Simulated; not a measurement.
**Worked example: C2H6AlBr + C2H3Cl3 → C3H9Al + CBrCl3**

Species: C2H6AlBr `C[CH2][AlH][Br]`, singlet; C2H3Cl3 (1,1,1-trichloroethane) `CC(Cl)(Cl)Cl`, singlet; C3H9Al `C[CH2][AlH][CH3]`, singlet; CBrCl3 (bromotrichloromethane) `ClC(Cl)(Cl)Br`, singlet. The partners trade Br for CH3: Al–Br and C–CH3 bonds give way to Al–CH3 and C–Br.

Shapes, held fixed at every level: PBE0-D4/def2-TZVP. Flexible molecules stand in one conformer, not always the lowest. Programs: an electronic-structure code. The zero-point and thermal change to 298 K, harmonic and unscaled (PBE0-D4/def2-TZVP), is -10.0 kJ/mol.

At CCSD(T)/def2-TZVPP; 1 Eh = 2625.50 kJ/mol:

```
 species   energy (Eh)
C2H6AlBr  -2894.445642
 C2H3Cl3  -1457.049061
  C3H9Al   -361.506676
  CBrCl3  -3989.893192
```

Q: Work out ΔH(298 K) of the reaction at this level.

A: 
1. Products less reactants: (-361.506676) + (-3989.893192) − [(-2894.445642) + (-1457.049061)] = 0.094835 Eh = +249.0 kJ/mol.
2. With the thermal change: +249.0 + (-10.0) = +239.0 kJ/mol.

Other levels give +218.9 (PBE-D4/def2-TZVPP) to +284.3 kJ/mol (HF/def2-SVP). No measured value is set beside it here. Relativity is left out for Br. Outer-core shells of Br are correlated, in sets that cover them unevenly.

Timing: 28 timed runs behind this (inputs of 5 to 13 atoms) took 1.4 s to 2 min of wall time each (median 3.4 s), on 4 threads of various Arm Neoverse and Intel Xeon processors (where recorded). Some hosts were shared, so the times are rough. The program was a development build.
